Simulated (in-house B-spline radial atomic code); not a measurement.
Spin-orbit splittings of orbital energies (j = l + 1/2 less j = l - 1/2) and ratios of mean radii (lower j over upper j) along the 112-electron series, configuration [Rn] 5f14 6d10 7s2. Computed with a B-spline radial code for spherical atoms: Dirac-Hartree-Fock, average of the configuration, finite nuclei.

For ions that NIST doesn't list, the configuration is carried over from the isoelectronic series.

| ion | Z | splitting of 5d (eV) | radius ratio of 5d | splitting of 6d (eV) | radius ratio of 6d | splitting of 6p (eV) | radius ratio of 6p |
| --- | --- | --- | --- | --- | --- | --- | --- |
| Cn | 112 | 31.174 | 0.9585 | 3.2829 | 0.91527 | 46.464 | 0.80973 |
| Fl2+ | 114 | 34.867 | 0.95772 | 4.3673 | 0.93497 | 55.233 | 0.80988 |
| Mc3+ | 115 | 36.841 | 0.95732 | 4.9965 | 0.9395 | 60.243 | 0.80984 |
| Lv4+ | 116 | ? | ? | ? | ? | ? | ? |
| Ts5+ | 117 | ? | ? | ? | ? | ? | ? |
| Og6+ | 118 | 43.301 | 0.95607 | 7.1498 | 0.94669 | 77.92 | 0.80809 |

**Question.** Fill in the row of Lv4+.

**Answer.** splitting of 5d (eV): 38.903; radius ratio of 5d: 0.95691; splitting of 6d (eV): 5.6715; radius ratio of 6d: 0.94264; splitting of 6p (eV): 65.68; radius ratio of 6p: 0.80956.

**Question.** Fill in the row of Ts5+.

**Answer.** splitting of 5d (eV): 41.056; radius ratio of 5d: 0.95649; splitting of 6d (eV): 6.3895; radius ratio of 6d: 0.94495; splitting of 6p (eV): 71.566; radius ratio of 6p: 0.80897.

**Question.** With what power of Z does the column «splitting of 5d (eV)» change over this range?

**Answer.** A fit of the logarithm of its size against log Z from Z = 112 to 118 has slope 6.30. An unscreened hydrogenic electron would give 4 at low Z; screening makes the apparent power larger near the neutral end, and relativity raises it again at high Z.

Timing: 6 timed runs behind this took 1.9 to 2.6 s of wall time each (median 2.1 s), on one thread (processor not recorded).
